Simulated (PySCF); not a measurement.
Isomers of C9H8F2.

All values: PBE0/pcSseg-1 (PySCF) at GFN2-xTB geometries, gas phase, one conformer each.

(1) Rank by the lowest IAO charge on any atom, highest value first.
A. `[CH3:1][C:2]1=[CH:3][C@@H:4]2[C:5]([F:6])=[C:7]([F:8])[C@@H:9]3[C@H:10]1[C@H:11]23` with C2–C3–C4–C5 90°, C3–C4–C5–F6 82°, C5–C7–C9–C10 57°, C7–C9–C10–C11 -92°
B. `[F:1][CH:2]([F:3])[C:4]1=[CH:5]/[CH:6]=[CH:7]\[CH:8]=[CH:9]/[CH:10]=[CH:11]\1` with F1–C2–C4–C5 -113°, C4–C5–C6–C7 58°, C6–C7–C8–C9 -59°, C8–C9–C10–C11 59°, C2–C4–C11–C10 123°
C. `[CH2:1]=[C:2]1[CH:3]=[CH:4][CH:5]=[CH:6][C:7]([CH:8]([F:9])[F:10])=[CH:11]1` with C6–C7–C8–F9 -176°

(2) Rank by the highest IAO charge on any atom, highest value first.
A. `[CH3:1][C:2]1=[CH:3][C@@H:4]2[C:5]([F:6])=[C:7]([F:8])[C@@H:9]3[C@H:10]1[C@H:11]23` with C2–C3–C4–C5 90°, C3–C4–C5–F6 82°, C5–C7–C9–C10 57°, C7–C9–C10–C11 -92°
B. `[F:1][CH2:2][C:3]1=[CH:4][C@@H:5]2[CH:6]=[CH:7][C@H:8]1[CH:9]=[C:10]2[F:11]` with F1–C2–C3–C4 0°
C. `[F:1][CH2:2][c:3]1[c:4]([F:5])[cH:6][cH:7][c:8]2[c:9]1[CH2:10][CH2:11]2` with F1–C2–C3–C4 180°
D. `[F:1][CH2:2][c:3]1[cH:4][cH:5][cH:6][c:7]2[c:8]1[CH2:9][C@H:10]2[F:11]` with F1–C2–C3–C4 -7°
E. `[CH2:1]=[CH:2][c:3]1[cH:4][cH:5][cH:6][cH:7][c:8]1[CH:9]([F:10])[F:11]` with C1–C2–C3–C4 36°, C7–C8–C9–F10 -13°

Results:

(1) B (-0.310 e), C (-0.343 e), A (-0.425 e).

(2) E (+0.439 e), B (+0.299 e), C (+0.278 e), A (+0.228 e), D (+0.180 e).

All values together:

```csv
SMILES,μ (D),HOMO (eV),LUMO (eV),lowest IAO charge (e),highest IAO charge (e),lowest Hirshfeld charge (e),highest Hirshfeld charge (e)
C=Cc1ccccc1C(F)F,2.44,-7.10,-1.31,-0.309 (F),+0.439 (C),-0.110 (F),+0.147 (C)
C=C1C=CC=CC(C(F)F)=C1,2.39,-5.90,-2.13,-0.343 (C),+0.445 (C),-0.113 (C/F),+0.147 (C)
FC(F)C1=C/C=C\C=C/C=C\1,2.49,-6.75,-1.40,-0.310 (F),+0.443 (C),-0.111 (F),+0.146 (C)
CC1=C[C@@H]2C(F)=C(F)[C@@H]3[C@H]1[C@@H]32,2.92,-6.39,0.13,-0.425 (C),+0.228 (C),-0.115 (C),+0.057 (H)
FCc1cccc2c1C[C@H]2F,1.25,-7.33,-0.67,-0.322 (F),+0.180 (C),-0.125 (F),+0.068 (C)
FCC1=C/C=C\C=C/C(F)=C\1,0.72,-6.63,-1.48,-0.321 (F),+0.298 (C),-0.106 (F),+0.092 (C)
FCC1=C(F)[C@@H]2C=C[C@@H]3[C@H]1[C@@H]32,2.09,-6.71,-0.19,-0.332 (F),+0.285 (C),-0.128 (F),+0.087 (C)
FCc1c(F)ccc2c1CC2,1.41,-6.95,-0.52,-0.323 (F),+0.278 (C),-0.108 (F),+0.081 (C)
FCC1=C[C@@H]2C=C[C@H]1C=C2F,2.07,-6.18,-0.36,-0.323 (F),+0.299 (C),-0.113 (F),+0.085 (C)
C=Cc1cc(CF)ccc1F,1.67,-6.85,-1.39,-0.321 (F),+0.287 (C),-0.106 (F),+0.088 (C)
```

Conformers: `[CH2:1]=[CH:2][c:3]1[cH:4][cH:5][cH:6][cH:7][c:8]1[CH:9]([F:10])[F:11]` with C1–C2–C3–C4 36°, C7–C8–C9–F10 -13°; `[CH2:1]=[C:2]1[CH:3]=[CH:4][CH:5]=[CH:6][C:7]([CH:8]([F:9])[F:10])=[CH:11]1` with C6–C7–C8–F9 -176°; `[F:1][CH:2]([F:3])[C:4]1=[CH:5]/[CH:6]=[CH:7]\[CH:8]=[CH:9]/[CH:10]=[CH:11]\1` with F1–C2–C4–C5 -113°, C4–C5–C6–C7 58°, C6–C7–C8–C9 -59°, C8–C9–C10–C11 59°, C2–C4–C11–C10 123°; `[CH3:1][C:2]1=[CH:3][C@@H:4]2[C:5]([F:6])=[C:7]([F:8])[C@@H:9]3[C@H:10]1[C@H:11]23` with C2–C3–C4–C5 90°, C3–C4–C5–F6 82°, C5–C7–C9–C10 57°, C7–C9–C10–C11 -92°; `[F:1][CH2:2][c:3]1[cH:4][cH:5][cH:6][c:7]2[c:8]1[CH2:9][C@H:10]2[F:11]` with F1–C2–C3–C4 -7°; `[F:1][CH2:2][C:3]1=[CH:4]/[CH:5]=[CH:6]\[CH:7]=[CH:8]/[C:9]([F:10])=[CH:11]\1` with F1–C2–C3–C4 -1°, C3–C4–C5–C6 -59°, C5–C6–C7–C8 57°, C7–C8–C9–F10 126°, C2–C3–C11–C9 -125°; `[F:1][CH2:2][C:3]1=[C:4]([F:5])[C@@H:6]2[CH:7]=[CH:8][C@@H:9]3[C@H:10]1[C@H:11]23` with F1–C2–C3–C4 -129°, C3–C4–C6–C7 89°, C4–C6–C7–C8 -90°, C7–C8–C9–C10 57°, C8–C9–C10–C11 -93°; `[F:1][CH2:2][c:3]1[c:4]([F:5])[cH:6][cH:7][c:8]2[c:9]1[CH2:10][CH2:11]2` with F1–C2–C3–C4 180°; `[F:1][CH2:2][C:3]1=[CH:4][C@@H:5]2[CH:6]=[CH:7][C@H:8]1[CH:9]=[C:10]2[F:11]` with F1–C2–C3–C4 0°; `[CH2:1]=[CH:2][c:3]1[cH:4][c:5]([CH2:6][F:7])[cH:8][cH:9][c:10]1[F:11]` with C1–C2–C3–C4 10°, C4–C5–C6–F7 -177°.

Time and hardware: 10 timed runs behind this (PBE0/pcSseg-1 NMR shielding; inputs of 19 atoms) took 45 s to 1.9 min of wall time each (median 50 s), on one thread of AMD EPYC 7R43 or Arm Neoverse V1 (where recorded). Some hosts were shared with other jobs.
